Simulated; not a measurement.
Reaction (ligand exchange at the Si–O bond): `CO[Si](F)(Cl)Cl` + H–F → `F[Si](F)(Cl)Cl` + CH₃OH

Program: an electronic-structure code. Geometries: PBE0-D4/def2-TZVP. ΔE: electronic, gas phase. CCSD(T)/CBS adds triple-zeta CCSD(T) − MP2 to the extrapolated MP2 energy (def2 sets, frozen cores). This one scheme is used for every species. Functionals use def2-TZVPP. B3LYP here is the variant with VWN-RPA as its local correlation; programs differ in this. HSE06 is defined as in plane-wave codes. One conformer a species, not always the lowest.

```csv
level,ΔE (kJ/mol),difference from CCSD(T)/CBS
LDA (SPW92),-26.5,-1.1
revPBE-D4,-24.6,0.8
BLYP-D4,-26.9,-1.5
B97M-V,-35.4,-10.0
B3LYP-D4,-26.7,-1.3
BHLYP-D4,-26.6,-1.2
CAM-B3LYP-D4,-28.7,-3.3
r2SCAN,-33.7,-8.3
PBE0,-32.5,-7.1
B3LYP,-36.6,-11.2
r2SCANh,-32.8,-7.4
r2SCAN0,-31.7,-6.3
HSE06,-32.3,-6.9
CCSD/def2-SVP,-27.0,-1.6
CCSD(T)/def2-SVP,-26.2,-0.8
SCS-MP2/def2-TZVPP,-27.3,-1.9
CCSD(T)/CBS,-25.4,0
```

Largest T1 diagnostic among the species: 0.010.

Leaving LDA and LC-ωPBE aside and taking each functional with its dispersion term where it has one, the values spread over 10.7 kJ/mol, from B97M-V to revPBE-D4. LDA lies +8.1 kJ/mol from PBE without D4. The D4 term adds +10.0 kJ/mol with B3LYP and +5.7 kJ/mol with PBE0; it sums over pairs of atoms, weighted by their polarisabilities, and B3LYP, whose exchange is more repulsive, gets the larger term.

CCSD(T)/CBS has its own doubt, a few kJ/mol and more with outer-core shells, so smaller differences from it don't rank the levels.

Wall times of runs on species here (2 to 9 atoms): revPBE-D4/def2-TZVPP single point (4 runs), 0.15 to 2 s each on 2 to 4 threads; PBE0-D4/def2-TZVP vibrational analysis (4 runs), 1.2 s to 1.7 min each on 2 to 4 threads, plus one NVIDIA H100 GPU for one of the runs. The processor was AMD EPYC 7R13 (where recorded). Some hosts and some GPUs were shared, so the times are rough. The program was a development build.
